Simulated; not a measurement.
Reaction (formal exchange of groups at a Ge–C bond): `[CH3][Ge]([F])([F])[C]#N` + `Oc1ccncc1` → `[CH3][Ge]([OH])([F])[F]` + `N#Cc1ccncc1`

Gas-phase electronic energies from the program, PBE0-D4/def2-TZVP geometries. CBS: MP2 limit from def2 TZ/QZ plus the TZ coupled-cluster correction, frozen cores. For Ge outer-core shells are correlated without core-valence functions, which leaves a few kJ/mol of doubt a bond. Scalar relativity is left out up to krypton. One conformer a species, not always the lowest.

| species | CCSD(T)/CBS(def2) energy (Eh) |
| --- | --- |
| `[CH3][Ge]([F])([F])[C]#N` | -2408.38760 |
| `Oc1ccncc1` | -323.13349 |
| `[CH3][Ge]([OH])([F])[F]` | -2391.46120 |
| `N#Cc1ccncc1` | -340.09298 |

(1) Work out ΔE.

(2) What do rigid-rotor, harmonic-oscillator terms from PBE0-D4/def2-TZVP frequencies (298.15 K, 1 bar) make of the CCSD(T)/CBS value? (Estimate.)

Largest T1 diagnostic among the species: 0.013.

## Answers

(1) ΔE = (-2391.46120) + (-340.09298) − (-2408.38760) − (-323.13349) = -0.03309 Eh = -0.90 eV.

(2) Computed: ΔZPE = -0.01 eV, ΔH = -0.91 eV, ΔS = -3 J/(mol·K), ΔG = -0.90 eV.

At CCSD(T), def2-SVP lies +0.06 eV from the extrapolated value and def2-TZVPP +0.04 eV. Leaving LDA and LC-ωPBE aside and taking each functional with its dispersion term where it has one, the values, not all of them listed here, spread over 0.09 eV, from B2PLYP to ωB97M-V.

Wall-clock times of runs on species here: CCSD(T)/def2-TZVPP single point (4 runs), 6.5 s to 6 min each. They ran on 2 to 4 threads of various AMD EPYC, Arm Neoverse and Intel Xeon processors (where recorded), plus one NVIDIA H100 GPU for one of the runs. Some shared hosts and GPUs; development build.
